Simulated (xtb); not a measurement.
The aim was a calculation of C₅H₄N, doublet, at a GFN2-xTB geometry, atoms displaced at random by about 0.06 Å a coordinate with GFN2-xTB run with xtb.

xtb was given this input:
```
$ xtb mol.xyz --gfn 2 --chrg 0 --uhf 1 --opt --cycles 2 --json

# file mol.xyz
10

N     -0.01241399     0.03942511     1.35013429
C     -0.03444138     0.05371443    -1.33261052
C      0.05689035     1.09927162     0.80011010
C      0.06780541    -1.09101960     0.74634410
C      0.01340171    -1.20342691    -0.74371600
C      0.11905579     1.31288310    -0.67636356
H      0.01835138     0.08017567    -2.38830619
H     -0.06856527    -2.03831847     1.34353013
H     -0.04344129    -2.15971073    -1.18824342
H      0.17311116     2.16053072    -1.12159110
```

It wrote (shortened):

```
 Mol. C8AA /au·bohr⁸  :      35769.512892
 Mol. α(0) /au        :         60.937136

Wiberg/Mayer (AO) data.
largest (>0.10) Wiberg bond orders for each atom

 ---------------------------------------------------------------------------
     #   Z sym  total        # sym  WBO       # sym  WBO       # sym  WBO
 ---------------------------------------------------------------------------
     1   7 N    3.292 --     3 C    1.735     4 C    1.379     2 C    0.109
     2   6 C    3.989 --     6 C    1.439     5 C    1.427     7 H    0.959
                             1 N    0.109
     3   6 C    3.395 --     1 N    1.735     6 C    1.413     5 C    0.125
     4   6 C    3.975 --     5 C    1.444     1 N    1.379     8 H    0.963
                             6 C    0.131
     5   6 C    3.992 --     4 C    1.444     2 C    1.427     9 H    0.962
                             3 C    0.125
     6   6 C    3.984 --     2 C    1.439     3 C    1.413    10 H    0.969
                             4 C    0.131
     7   1 H    0.998 --     2 C    0.959
     8   1 H    0.998 --     4 C    0.963
     9   1 H    0.998 --     5 C    0.962
    10   1 H    0.998 --     6 C    0.969
 ---------------------------------------------------------------------------

Topologies differ in total number of bonds
Writing topology from bond orders to xtbtopo.mol

molecular dipole:
                 x           y           z       tot (Debye)
 q only:       -0.002      -0.267      -0.474
   full:       -0.003      -0.455      -0.861       2.474
molecular quadrupole (traceless):
                xx          xy          yy          xz          yz          zz
 q only:       -1.269       0.095       1.713      -0.077      -1.089      -0.443
  q+dip:       -3.355       0.237       3.343      -0.162      -2.428       0.012
   full:       -0.759       0.077       2.137      -0.132      -2.007      -1.379

optimized geometry written to: xtbopt.xyz

           -------------------------------------------------
          | TOTAL ENERGY              -15.550288785740 Eh   |
          | GRADIENT NORM               0.015054805400 Eh/α |
          | HOMO-LUMO GAP               1.728905828078 eV   |
           -------------------------------------------------
```

Problem. Find the mistake and give the fix.

Solution. --cycles 2 stops the optimiser early. The run doesn't converge: `*** FAILED TO CONVERGE GEOMETRY OPTIMIZATION IN 2 ITERATIONS ***`. Mend: leave the default.
```diff
-$ xtb mol.xyz --gfn 2 --chrg 0 --uhf 1 --opt --cycles 2 --json
+$ xtb mol.xyz --gfn 2 --chrg 0 --uhf 1 --opt --json
```
The mended run converges to -15.55081 Eh.
